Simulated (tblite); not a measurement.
All values are computed: GFN2-xTB (tblite) harmonic vibrations without scaling, gas phase. The method is semi-empirical: single wavenumbers can be off by several per cent or more. One conformer each. Thermal functions are those of the rigid rotor and harmonic oscillator, without mixing of conformers.

Task: Order these by their ideal-gas entropy at 298.15 K and 1 bar, highest first (J/(mol K)).
A. `C1OCC1C(NC)=O`
B. `N(C(C)=O)(CCC)C`
C. `CO[C@@H]1C[C@H]1C(=O)N`
D. `C=C(OCC)C(N)=O`

Result: B (409.6), D (395.6), C (392.1), A (387.9).

| SMILES | atoms | mass (u) | symmetry number | modes under 300 cm⁻¹ | ZPE (kJ/mol) | S translation (J/(mol K)) | S rotation | S vibration | S | Cp |
| --- | --- | --- | --- | --- | --- | --- | --- | --- | --- | --- |
| CCCN(C)C(C)=O | 21 | 115.10 | 1 | 8 | 482.6 | 168.0 | 119.1 | 122.4 | 409.6 | 157.3 |
| C=C(OCC)C(N)=O | 17 | 115.06 | 1 | 6 | 356.9 | 168.0 | 119.5 | 108.0 | 395.6 | 148.8 |
| CO[C@@H]1C[C@H]1C(N)=O | 17 | 115.06 | 1 | 7 | 358.0 | 168.0 | 119.4 | 104.7 | 392.1 | 143.2 |
| CNC(=O)C1COC1 | 17 | 115.06 | 1 | 7 | 361.9 | 168.0 | 118.2 | 101.6 | 387.9 | 133.3 |

Entropies and Cp are for 298.15 K and 1 bar.

Timing: 3 of the runs behind this (GFN2-xTB harmonic vibrations; inputs of 17 atoms) took 0.39 to 0.49 s of wall time each, on one thread of Arm Neoverse V1 or Arm Neoverse V2. The hosts were shared with other jobs.
